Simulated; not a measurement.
Reactions of CH5BrFNSi (`N[SiH](Br)CF`).

Program: an electronic-structure code. Geometries: PBE0-D4/def2-TZVP. ΔE: electronic, gas phase. CBS: MP2 limit from def2 TZ/QZ plus the TZ coupled-cluster correction, frozen cores. This one scheme is used for every species, atoms too. DFT in def2-TZVPP. Open shells (•) are unrestricted, without spin–orbit coupling. Spin–orbit coupling would lower the free atoms: a little for C, F, Si; clearly for Br. Bonds to Br are less sure, by a few kJ/mol each and by 10 to 20 or more in all where they break to atoms, as the def2 sets lack core-valence functions. Scalar relativity is left out up to krypton. One conformer a species, not always the lowest.

| reaction | ωB97X-V (kJ/mol) | ωB97M-V (kJ/mol) | CCSD(T)/CBS(def2) (kJ/mol) |
| --- | --- | --- | --- |
| `N[SiH](Br)CF` → `CF` + `N[Si]Br` | 118 | 101 | 107 |
| `N[SiH](Br)CF` + H–F → `N[SiH](F)CF` + HBr | -51 | -50 | -44 |
| `N[SiH](Br)CF` → Br• + C• + F• + 5 H• + N• + Si• | 3487 | 3481 | 3480 |
| `N[SiH](Br)CF` + H₂O → `N[SiH](Br)CO` + H–F | -4 | -5 | -9 |
| `N[SiH](Br)CF` + SiH₄ → `N[SiH]([SiH3])Br` + `CF` | -11 | -6 | -14 |
| `N[SiH](Br)CF` + H₂ → `FC[SiH2]Br` + NH₃ | 43 | 46 | 44 |
| `N[SiH](Br)CF` + H₂ → `N[SiH2]CF` + HBr | 89 | 93 | 94 |

Largest T1 diagnostic: 0.012, for Si•.

Wall-clock times of runs on species here (2 to 11 atoms): PBE0-D4/def2-TZVPP single point (14 runs), 0.05 to 6.5 s each; PBE0-D4/def2-TZVP vibrational analysis (12 runs), 0.15 s to 2.3 min each. They ran on 2 to 4 threads of various AMD EPYC, Arm Neoverse and Intel Xeon processors (where recorded). Some hosts were shared, so the times are rough. The program was a development build.
